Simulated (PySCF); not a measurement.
An unknown is described by computed data only.

Formula: C8H6OS.

- Polarisability: 117.8 au [wB97X-D/def2-SVPD]
- 13C NMR: chemical shifts (computed TMS as zero) by class: 155.2 (1 C), 145.0 (1 C), 143.8 (1 C), 132.5 (1 C), 131.0 (1 C), 126.5 (1 C), 117.8 (1 C), 110.2 (1 C) ppm [GIAO B3LYP/pcSseg-1]
- 1H NMR: chemical shifts (computed TMS as zero) by class: 7.35 (1 H), 7.22 (1 H), 6.90 (1 H), 6.82 (1 H), 6.59 (1 H), 6.45 (1 H) ppm [GIAO B3LYP/pcSseg-1]
- Rotational structure: rotational constants A, B, C: 3.419, 0.766, 0.626 GHz [PBE0-D3(BJ)/def2-SVP]
- UV, first state: lowest singlet excitation: 4.35 eV (285 nm, f = 0.457) [TDDFT wB97X-D/def2-SVPD]
- NMR, other nuclei: isotropic shieldings of nuclei other than C and H, by class: 36 (1 O), 270 (1 S) ppm [GIAO B3LYP/pcSseg-1]

The electronic properties come from PySCF, for the isolated species, density fitting. Levels stand in brackets. Isolated species at its PBE0-D3(BJ)/def2-SVP geometry (one conformer only). NMR values are class means; diastereotopic atoms form classes of their own.

Question: Propose a structure and show how it fits.

Answer: Numbering: `[cH:1]1[cH:2][o:3][c:4](-[c:5]2[cH:6][cH:7][cH:8][s:9]2)[cH:10]1`. Its formula, C8H6OS, gives 6 degrees of unsaturation: 2 rings and 4 π bonds in the structure found (Kekulé form). 8 carbons fall into 8 classes; from least to most shielded: substituted aromatic carbon [C4] (155.2 ppm), aromatic CH next to a ring oxygen [C2] (145.0 ppm), substituted aromatic carbon [C5] (143.8 ppm), aromatic CH carbon [C7] (132.5 ppm), aromatic CH next to a ring sulfur [C8] (131.0 ppm), aromatic CH carbon [C6] (126.5 ppm), aromatic CH carbon [C1] (117.8 ppm), aromatic CH carbon [C10] (110.2 ppm). Hydrogen classes from least to most shielded: 1 H on an aromatic CH carbon, C6 (7.35 ppm), 1 H on an aromatic CH next to a ring oxygen, C2 (7.22 ppm), 1 H on an aromatic CH carbon, C7 (6.90 ppm), 1 H on an aromatic CH next to a ring sulfur, C8 (6.82 ppm), 1 H on an aromatic CH carbon, C10 (6.59 ppm), 1 H on an aromatic CH carbon, C1 (6.45 ppm). The other shieldings belong to: 36 ppm, furan-type oxygen [O3]; 270 ppm, thiophene-type sulfur [S9]. The optimised geometry has point group Cs and is an asymmetric top. Structure: `C1=COC(C2=CC=CS2)=C1`. The assignments are read from this structure; whether some other isomer fits the data as well wasn't checked.

Shape of the structure used: `[cH:1]1[cH:2][o:3][c:4](-[c:5]2[cH:6][cH:7][cH:8][s:9]2)[cH:10]1`: O3–C4–C5–C6 0°.

Wall time of the runs with 16 atoms in the input: B3LYP/pcSseg-1 NMR shielding, 32 s; PBE0-D3(BJ)/def2-SVP geometry optimisation, 90 s; TDDFT wB97X-D/def2-SVPD, 2.2 min. They ran on one thread (processor not recorded). The times give a sense of scale, and aren't a controlled comparison.
